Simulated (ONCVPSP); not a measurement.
**Pseudopotential generation for Np (Z = 93): ONCV, PBEsol, scalar-relativistic.**

ONCVPSP 4.0.1 input, shortened (lines: element, Z, core and valence counts, functional; n l f; lmax; l rc ep ncon nbas qcut; lloc lpopt rc5 dvloc0; l nproj debl; icmod fcfact rcfact), PBEsol, scalar-relativistic:

```
  Np 93.00   14    4  -116133      upf
    1    0    2.00
    2    0    2.00
    2    1    6.00
    3    0    2.00
    3    1    6.00
    3    2   10.00
    4    0    2.00
    4    1    6.00
    4    2   10.00
    4    3   14.00
    5    0    2.00
    5    1    6.00
    5    2   10.00
    6    0    2.00
    5    3    4.00
    6    1    6.00
    6    2    2.00
    7    0    1.00
    3
    0    3.65    0.00    4    7    1.70
    1    2.90    0.00    3    8    5.60
    2    3.40    0.00    3    7    4.10
    3    1.55    0.00    3    7   13.10
    4    5    1.40    3.00
    0    3    2.20
    1    2    0.60
    2    2    2.90
    3    1    1.40
    3    4.25    1.10
```

In the p channel the program set the typed energies aside and used -0.854, 0.250 Ha.

All-electron outer shells of the reference configuration (PBEsol, scalar-relativistic, ld1.x):

```json
{"shell": "6s", "level (eV)": "-49.16", "outermost node (bohr)": "0.76", "outermost maximum (bohr)": "1.32"}
{"shell": "6p", "level (eV)": "-23.23", "outermost node (bohr)": "0.87", "outermost maximum (bohr)": "1.58"}
{"shell": "7s", "level (eV)": "-4.02", "outermost node (bohr)": "1.71", "outermost maximum (bohr)": "3.46"}
{"shell": "5f", "level (eV)": "-3.49", "outermost node (bohr)": "0.43", "outermost maximum (bohr)": "1.02"}
{"shell": "6d", "level (eV)": "-1.84", "outermost node (bohr)": "1.05", "outermost maximum (bohr)": "2.41"}
```

Problem. Does the generator finish with these settings?

Solution. Yes, a potential is produced and its reference levels are reproduced.

Problem. Estimate the cutoffs (Ha) at which the residual kinetic energy of the hardest occupied pseudo-wave falls to 1 and 0.1 mHa per electron.

Solution. 51 Ha and 59 Ha.

Problem. Does the potential have ghost states?

Solution. Ghosts flagged at negative energy: s at -65.2 eV; GHOST(+) flagged for p at 74.7 eV, s at 134.9 eV. A true bound ghost makes a file unfit for plane-wave use.

Problem. Which valence shell sets the plane-wave cutoff?

Solution. 5f: 51 Ha for 1 mHa per electron, against 5 Ha for 6p.

Problem. Tests: 5f4 6p6 6d1 7s2; 5f4 6p6 6d1 7s1; 5f4 6p6 6d1 7s0; 5f5 6p6 6d0 7s2. Which has the largest error in its energy relative to the reference configuration, and how large is it?

Solution. 5f5 6p6 6d0 7s2, with -45 meV (all-electron minus pseudo) on -3.10 eV.

The ONCVPSP run behind this took 8.7 s of wall time on one thread (processor not recorded).
